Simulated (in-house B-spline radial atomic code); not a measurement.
## The lead ion Pb²⁰⁺: [Kr] 4d10 4f14 5s2

All numbers are computed (Dirac-Kohn-Sham wB97X, spherical fractional occupations; Fermi nucleus of rms radius 5.5012 fm) with a B-spline radial code for spherical atoms, not measured.

Effective charges: Z_r = [3n² - l(l+1)]/(2<r>) from the radius, Z_e = n√(-2ε) from the energy, and Slater's rules. Values are occupation-weighted means over j. An effective charge above Z reflects the relativistic contraction of the inner shells.

```tsv
shell	electrons	ε (eV)	<r> (bohr)	Z_r	Z_e	Slater
1s	2	-88517	0.01606	93.42	80.66	81.70
2s	2	-16240	0.0669	89.69	69.10	77.85
2p	6	-14157	0.06081	82.22	64.51	77.85
3s	2	-4264.2	0.1738	77.68	53.11	70.75
3p	6	-3654.9	0.1751	71.40	49.17	70.75
3d	10	-2964.7	0.1597	65.74	44.28	60.85
4s	2	-1324.8	0.3824	62.76	39.47	54.25
4p	6	-1120.7	0.4054	56.74	36.30	54.25
4d	10	-865.55	0.425	49.41	31.90	42.85
4f	14	-591.97	0.4338	41.49	26.38	31.45
5s	2	-563.36	0.7742	48.44	32.17	26.45
```

The least bound orbital is 5s1/2 at -563.4 eV, and it is also the most diffuse (<r> = 0.7742 bohr).

Spin-orbit splittings of the orbital energies (j = l + 1/2 above j = l - 1/2 when positive): 2p 2191 eV, 3p 490.7 eV, 3d 104.5 eV, 4p 121.7 eV, 4d 23.05 eV, 4f 5.4 eV.

For the 1s electron the small component carries 9.78 % of the norm, the zero-frequency Breit interaction raises the level by 343.1 eV, self-energy by 223.2 eV, and vacuum polarisation lowers it by 47.63 eV.

Timing: the calculation behind this took 4.5 s (wall time) on one thread (processor not recorded).
